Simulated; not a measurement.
CH₂InNO (`O=C=[N][InH2]`), relaxed with RKS PBE0-D4/def2-TZVP in the Gaussian-basis code of the program from a GFN2-xTB geometry. The force threshold is 0.005 eV/Å; the program also tests the step.

The species carries charge 0 and has multiplicity 1. In: def2 effective core potential.

Start:

```xyz
6

O    -1.180   -0.172    2.761
C    -0.735   -0.081    1.695
N    -0.286    0.022    0.597
In    0.530    0.061   -1.237
H     0.369    1.530   -2.068
H     1.301   -1.361   -1.749
```

(1) How much energy does the relaxation release, and in how many steps? (An estimate is asked.)

(2) Which bonds change most? (Best estimate.)

(3) Give the relaxed structure. (An estimate is asked.)

Answers

(1) The calculation gave: 1.10 kcal/mol, in 19 steps, 2 of them rejected.

(2) The calculation gave: N3–In4 from 2.007 to 2.046 Å; O1–C2 from 1.159 to 1.171 Å; C2–N3 from 1.191 to 1.200 Å; In4–H6 from 1.697 to 1.705 Å.

(3) The calculation gave: 
```xyz
6

O    -0.982   -0.560    2.634
C    -0.693   -0.086    1.604
N    -0.425    0.453    0.565
In    0.507    0.126   -1.227
H     0.436    1.510   -2.212
H     1.155   -1.444   -1.364
```

Wall-clock times of runs on this molecule (6 atoms): PBE0-D4/def2-TZVP relaxation, 21 s; PBE0-D4/def2-TZVP vibrational analysis, 26 s. They ran on 4 threads of Intel Xeon 6975P-C. The hosts were shared, so the times are rough. The program was a development build.
